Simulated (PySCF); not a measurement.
Isomers of C6H4FI, mass 221.934 u with the commonest isotopes. Method: PBE0-D3(BJ)/def2-SVP geometry optimisation, gas phase, def2 core potentials past Kr in PySCF 2.14.0. One conformer each, none proved a minimum here; rigid rotors.

Problem. Order these by rotational constant C, largest first.
A. `FC1=CC=CC=C1I`
B. `Fc1ccc(I)cc1`
C. `Fc1cccc(I)c1`

Solution. A (582.1 MHz), C (477.0 MHz), B (436.2 MHz).

Problem. Order these by rotational constant A, largest first.
A. `Fc1ccc(I)cc1`
B. `c1cccc(I)c1F`
C. `Fc1cccc(I)c1`

Solution. A (5665 MHz), C (3264 MHz), B (2831 MHz).

Problem. Order these by radius of gyration √(Σ m r²/M), smallest first.
A. `c1(I)ccc(cc1)F`
B. `FC1=CC(I)=CC=C1`
C. `Fc1ccccc1I`

Solution. C (1.978 Å), B (2.185 Å), A (2.285 Å).

```tsv
SMILES	point group	Ia (u·Å²)	Ib (u·Å²)	Ic (u·Å²)	κ	μa (D)	μb (D)	μc (D)
Fc1ccc(I)cc1	C2v	89.20	1069.31	1158.50	-0.99	0.14	0.00	0.01
Fc1cccc(I)c1	Cs	154.81	904.60	1059.41	-0.94	0.49	1.27	0.00
Fc1ccccc1I	Cs	178.51	689.71	868.22	-0.87	1.78	1.15	0.00
```

Run times: 3 timed runs behind this (PBE0-D3(BJ)/def2-SVP geometry optimisation; inputs of 12 atoms) needed 76 s to 2.8 min of wall time each, on one thread of various Arm Neoverse processors. The hosts were shared with other jobs, which can slow a run.
